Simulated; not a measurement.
Ideal-gas functions of C$_{2}$H$_{3}$ClSe (`C=C(Cl)[SeH]`) at 400 K and 1 bar, from a frequency run at PBE0-D4/def2-TZVP.

Molar mass 141.46 g/mol, point group C1 (symmetry number 1), electronic degeneracy 1, moments of inertia 73.41, 251.428, 323.114 u Å². Harmonic wavenumbers (cm⁻¹, unscaled): 184, 233, 320, 429, 531, 695, 770, 837, 910, 1108, 1404, 1667, 2441, 3175, 3270.

Use S(trans) = R[1.5 ln M + 2.5 ln T − 1.1517]; rotational temperatures θ = 24.2544 K / I; S(rot) = R[ln(√π/σ · √(T³/θAθBθC)) + 1.5]; for each mode x = 1.438777 ν̃/T, S = R[x/(eˣ − 1) − ln(1 − e⁻ˣ)] and H = RT x/(eˣ − 1); 1 cm⁻¹ = 0.0119627 kJ/mol; R = 8.31446 J/(mol·K).

Question: By hand: the entropy, in J/(mol·K).

Answer: Translation 176.7. Rotation: θ = 0.3304, 0.0965, 0.0751 K, giving 117.0. Vibration, mode by mode: 11.90, 10.02, 7.59, 5.49, 4.09, 2.57, 2.08, 1.72, 1.39, 0.78, 0.32, 0.15, 0.01, 0.00, 0.00, in all 48.1. Electronic 0.0. Sum 341.8 J/(mol·K).

Question: By hand: H − E and G − E in kJ/mol, counted from the electronic energy.

Answer: Zero-point energy ½ × 17974 × 0.0119627 = 107.5; thermal vibration 11.5; translation, rotation and pV give 4 RT = 13.3. H − E = 132.3 kJ/mol, and G − E = 132.3 − 400 × 341.8/1000 = -4.4 kJ/mol.

Vibration gives 14 % of the entropy. The sum counts one conformer and one mirror image; others add a mixing term.

Wall times of runs on this molecule (7 atoms): PBE0-D4/def2-TZVP relaxation, 38 s; PBE0-D4/def2-TZVP vibrational analysis, 2.5 min. They ran on 2 threads of Arm Neoverse V1. The hosts were shared, and the program was a development build.
